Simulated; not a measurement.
Reactions of C$_{3}$H$_{5}$ClOSi (`C[SiH](Cl)C#CO`).

Isolated molecules relaxed with PBE0-D4/def2-TZVP; ΔE leaves out vibrations. CCSD(T)/CBS is the MP2 limit (def2-TZVPP, def2-QZVPP) plus CCSD(T) − MP2 in def2-TZVPP, frozen cores. This one scheme is used for every species. DFT in def2-TZVPP. B3LYP here is the variant with VWN-RPA as its local correlation; programs differ in this. For Br, Ge outer-core shells are correlated without core-valence functions, which leaves a few kJ/mol of doubt a bond. Scalar relativity is left out up to krypton. One conformer a species, not always the lowest.

| reaction | CCSD(T)/CBS(def2) (kJ/mol) |
| --- | --- |
| `C[SiH](Cl)C#CO` + `BS` → `BS[SiH](C)Cl` + `C#CO` | -6 |
| `C[SiH](Cl)C#CO` + `C[SiH2]S[SiH3]` → `C[SiH2]S[SiH](C)Cl` + `OC#C[SiH3]` | -6 |
| `C[SiH](Cl)C#CO` + `OC[NH][AlH2]` → `C[SiH](Cl)[NH][AlH2]` + `OC#CCO` | ? |
| `C[SiH](Cl)C#CO` → `C=C=C(Cl)O[SiH3]` | ? |
| `C[SiH](Cl)C#CO` + H₂ → `C#C[SiH](C)Cl` + H₂O | -113 |
| `C[SiH](Cl)C#CO` + `C#C[Si](F)(F)Cl` → `C[SiH](Cl)C#C[Si](F)(F)Cl` + `C#CO` | 13 |
| `C[SiH](Cl)C#CO` + `[GeH3][Br]` → `C[SiH](Cl)Br` + `OC#[C][GeH3]` | 6 |
| `C[SiH](Cl)C#CO` + NH₃ → `NC#CO` + `C[SiH2]Cl` | ? |
| `C[SiH](Cl)C#CO` + NH₃ → `C[SiH](N)Cl` + `C#CO` | -12 |
| `C[SiH](Cl)C#CO` + `OCS` → `C[SiH](S)Cl` + `OC#CCO` | -37 |

**Question.** Fill in the missing values. (Estimate.)

**Answer.** The program gave: `C[SiH](Cl)C#CO` + `OC[NH][AlH2]` → `C[SiH](Cl)[NH][AlH2]` + `OC#CCO`: -41.4 kJ/mol; `C[SiH](Cl)C#CO` → `C=C=C(Cl)O[SiH3]`: +143.8 kJ/mol; `C[SiH](Cl)C#CO` + NH₃ → `NC#CO` + `C[SiH2]Cl`: +128.9 kJ/mol.

Largest T1 diagnostic: 0.015, for `BS`.

Wall times of runs on species here (2 to 15 atoms): PBE0-D4/def2-TZVPP single point (25 runs), 0.05 to 10 s each on 2 to 4 threads, plus one NVIDIA H100 GPU for 2 of the runs; PBE0-D4/def2-TZVP vibrational analysis (22 runs), 0.15 s to 3 min each on 2 to 4 threads, plus one NVIDIA H100 GPU for 2 of the runs. They ran on various AMD EPYC, Arm Neoverse and Intel Xeon processors (where recorded). Some hosts and some GPUs were shared, so the times are rough. The program was a development build.
